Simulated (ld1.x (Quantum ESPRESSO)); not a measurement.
**Pseudopotential generation for rubidium (Rb): PAW, revPBE, scalar-relativistic.**

Rb (Z = 37), PAW, made with ld1.x (Quantum ESPRESSO) 7.5 (revPBE, scalar-relativistic). Core [Kr], reference 5s1 5p0. Waves: 5s (bound): rcut 2.95, rcutus 3.50 bohr; 5s channel at 5.15 Ry: rcut 2.95, rcutus 3.50 bohr; 5p (bound, empty): rcut 2.55, rcutus 3.55 bohr; 5p channel at 1.7 Ry: rcut 2.55, rcutus 3.55 bohr; 4d channel at 0.1 Ry: rcut 2.00, rcutus 2.75 bohr; 4d channel at 0.95 Ry: rcut 2.00, rcutus 2.75 bohr. Local part: all-electron potential smoothed inside 3.05 bohr (lloc = -2). Core correction: Bessel-smoothed model core inside 2.15 bohr. Augmentation charge: PSQ, inside the norm-conserving radii.

All-electron outer shells of the reference configuration (revPBE, scalar-relativistic, ld1.x):

```tsv
shell	level (eV)	outermost node (bohr)	outermost maximum (bohr)
4p	-15.98	0.64	1.42
5s	-2.18	1.79	4.49
5p	-0.76	2.21	6.21
```

Problem. Does this generation succeed?

Solution. No. ld1.x (Quantum ESPRESSO) 7.5 stopped with "new_paw_hamiltonian: negative rho": the spherical valence density built from the smooth waves and the augmentation charge turned negative at some radius.

Cost: the calculation behind this lasted 0.21 s of wall time on one thread (processor not recorded).
